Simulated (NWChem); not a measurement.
```csv
,SMILES,formula,geometry optimised at
A,B(F)(S)S,BH2S2F,PBE0/def2-SVP
B,[F][Ga]([SH])[SH],GaH2S2F,PBE0/def2-SVP
C,[OH][AlH2],AlH3O,PBE0/def2-SVP
D,[OH][SbH2],SbH3O,PBE0/def2-SVP
```

**Question.** Rank by static isotropic polarisability, lowest first, as NWChem gives it at B3LYP/def2-SVPD; def2 core potentials past Kr. Flexible species stand in one conformer each, which need not be the lowest.

**Answer.** C (33.7 bohr³), D (49.3 bohr³), A (57.3 bohr³), B (71.6 bohr³)
